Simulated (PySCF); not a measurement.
Constitutional and geometric isomers with formula C5H8. Gas-phase values, no solvent. One relaxed conformer stands for each flexible species; it need not be the lowest. Strings in code marks are SMILES.

Method: B3LYP-D3(BJ)/def2-TZVP run with PySCF. All candidates: neutral, multiplicity 1. B3LYP has the VWN-RPA correlation part, as in Gaussian. 

- HOMO: -7.15 eV
- HOMO–LUMO gap: 6.77 eV

Question: Say which member has these values.
(A) `C=C/C=C/C` (C–C–C–C torsion 180°)
(B) `C=C1C[C@@H]1C`
(C) `CC1(C)C=C1`
(D) `C=CCC=C` (C–C–C–C torsion 117°, C–C–C–C torsion 117°)

Answer: D, `C=CCC=C` (C–C–C–C torsion 117°, C–C–C–C torsion 117°). The others give `C=C/C=C/C` (C–C–C–C torsion 180°): -6.26 eV, 5.45 eV; `CC1(C)C=C1`: -6.98 eV, 6.87 eV; `C=C1C[C@@H]1C`: -7.15 eV, 7.09 eV
